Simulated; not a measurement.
Np75+, configuration [Ar]. All-electron calculation, Dirac Kohn-Sham, BLYP, spin-unpolarised, spherical densities, finite nucleus; Fermi nuclear charge, rms radius 5.7436 fm. Program: a radial shooting solver on a logarithmic mesh with Libxc functionals.

Radial electron density D(r) = 4 pi r^2 rho(r):

r (bohr),D(r) (e/bohr)
0.0008291,18.89
0.00092,21.68
0.001029,25.09
0.001142,28.66
0.001267,32.66
0.001417,37.48
0.001572,42.45
0.001759,48.37
0.001952,54.40
0.002183,61.45
0.002422,68.50
0.002688,75.98
0.003006,84.44
0.003336,92.55
0.003731,101.4
0.00414,109.6
0.00463,118.0
0.005138,125.3
0.005701,131.7
0.006377,137.4
0.007075,141.3
0.007914,143.8
0.008781,144.4
0.009822,143.2
0.0109,140.6
0.01209,136.9
0.01353,132.4
0.01501,128.6
0.01679,125.8
0.01863,125.2
0.02083,127.5
0.02312,132.6
0.02565,140.0
0.02869,149.4
0.03184,157.8
0.03561,164.1
0.03951,165.1
0.0442,159.4
0.04904,147.3
0.05441,129.9
0.06086,108.2
0.06753,89.01
0.07554,73.48
0.08382,66.11
0.09375,65.72
0.104,69.79
0.1154,74.14
0.1291,74.74
0.1433,69.16
0.1602,56.91
0.1778,42.34
0.1989,26.91
0.2207,15.44
0.2448,7.695
0.2739,3.064
0.3039,1.096
0.3399,0.2952
0.3771,0.07117
0.4218,0.01213
0.4681,0.001839

D(r) has 3 maxima, at r = 0.00864, 0.0383, 0.124 bohr, and minima at 0.0182, 0.0894 bohr, inside which lie 2.11, 10.52 electrons.

Timing: the run behind this took 0.06 s (wall time) on one thread (processor not recorded).
